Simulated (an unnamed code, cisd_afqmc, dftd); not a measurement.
System: AlO₃H₃, charge 0, singlet. AlO3H3 (SMILES [OH][Al]([OH])[OH]).
B3LYP-D3(BJ)/def2-TZVP minimum from the unnamed code:
```
Al
O 1 1.6928
H 2 0.9580 1 122.92
O 1 1.6928 2 120.00 3 -180.00
H 4 0.9580 1 122.92 2 0.00
O 1 1.6928 2 120.00 3 0.00
H 6 0.9580 1 122.92 2 180.00
```
Charge 0, spin multiplicity 1.

Property: enthalpy of formation at 298 K (by atomisation, with harmonic B3LYP-D3(BJ) thermal terms and the atoms' measured values of the G2/97 table; no spin-orbit terms), in kcal/mol. Open shells are spin-unrestricted; no spin-orbit coupling. Correlated methods leave the cores frozen. Rows without X2C or -DK are non-relativistic. The Monte Carlo rows (phaseless AFQMC, CISD trial, step 0.005/hartree) carry one-sigma bars that omit the constraint's bias. Outlying blocks are dropped, and bars are widened where a walk drifts. Over all cases where full CI ran beside it in this data, AFQMC minus full CI had a median of +0.1 mEh and passed +0.4 mEh in a tenth of the cases. CBS(X,Y): correlation extrapolated as X^-3, Hartree-Fock from the larger set (Q,5: extrapolated as (X+1)exp(-9√X)). A bracket is a step between two methods taken in the basis named. The functionals are non-relativistic, so their misses hold any scalar relativity. Double hybrids freeze cores in their MP2 part. '+ core + X2C': CCSD(T) terms for core correlation (cc-pwCVTZ, 1s frozen past Ne) and scalar relativity (cc-pVTZ-DK). For partners of very few electrons the exact lower level stands in for a higher one.

| level | program | enthalpy of formation at 298 K (kcal/mol) |
|---|---|---|
| HF/cc-pV(T+d)Z | unnamed code | -26.5 |
| HF/CBS(cc-pV(Q+d)Z,cc-pV(5+d)Z) | unnamed code | -30.2 |
| r2SCAN-D3(BJ)/def2-TZVPD | unnamed code + dftd3 | -231.5 |
| B2GP-PLYP-D3(BJ)/def2-TZVPD | unnamed code + dftd3 | -223.8 |
| AFQMC/CISD/cc-pV(T+d)Z | cisd_afqmc | -215.4 ± 0.4 |
| CCSD(T)/CBS(cc-pV(Q+d)Z,cc-pV(5+d)Z) + [AFQMC/CISD - CCSD(T)]/cc-pV(T+d)Z | unnamed code + cisd_afqmc | -239.1 ± 0.4 |
| CCSD(T)/CBS(cc-pV(Q+d)Z,cc-pV(5+d)Z) + [AFQMC/CISD - CCSD(T)]/cc-pV(T+d)Z + core + X2C | unnamed code + cisd_afqmc | -238.3 ± 0.4 |
